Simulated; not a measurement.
Lv I, 116 electrons, occupied as [Rn] 5f14 6d10 7s2 7p4 (a chosen configuration; the ground configuration is not known). All-electron calculation, scalar-relativistic Kohn-Sham, LDA (Slater exchange, Perdew-Wang correlation), spin-unpolarised, spherical densities, finite nucleus; Fermi nuclear charge, rms radius 6.12 fm (estimated from 0.836 A^(1/3) + 0.57 fm); hard spherical wall at 1.5 bohr. Program: a radial shooting solver on a logarithmic mesh with Libxc functionals.

Normalised radial functions P(r) = r R(r), r in bohr:

r	6f	7p	7d
0.000727	0.0000	0.0072	0.0000
0.001067	0.0000	0.0128	0.0001
0.00158	0.0000	0.0228	0.0003
0.002319	0.0000	0.0398	0.0008
0.003432	0.0000	0.0694	0.0021
0.005039	0.0001	0.1164	0.0055
0.007457	0.0002	0.1887	0.0146
0.01095	0.0009	0.2813	0.0365
0.0162	0.0036	0.3706	0.0883
0.02379	0.0128	0.3792	0.1921
0.03521	0.0430	0.1910	0.3678
0.05169	0.1247	-0.2122	0.5486
0.07649	0.3076	-0.5221	0.5095
0.1132	0.5764	-0.1395	-0.0316
0.1662	0.6880	0.6319	-0.7060
0.246	0.2261	0.2465	-0.3422
0.3611	-0.6897	-0.9080	0.8857
0.5344	-0.9341	0.0957	0.2800
0.7846	0.2856	1.1440	-1.2609
1.161	1.3333	-1.2610	1.1088

6f (empty): eigenvalue 298.18 eV, 2 radial nodes at r = 0.272, 0.734 bohr, <r> = 0.914 bohr, 90 % of the charge inside 1.27 bohr. 7p: eigenvalue 440.63 eV, 5 radial nodes at r = 0.0430, 0.121, 0.265, 0.525, 0.962 bohr, <r> = 0.914 bohr, 90 % of the charge inside 1.32 bohr. 7d (empty): eigenvalue 565.53 eV, 4 radial nodes at r = 0.111, 0.274, 0.564, 1.01 bohr, <r> = 0.891 bohr, 90 % of the charge inside 1.32 bohr.

Run time: the calculation behind this took 0.18 s on one thread (processor not recorded).
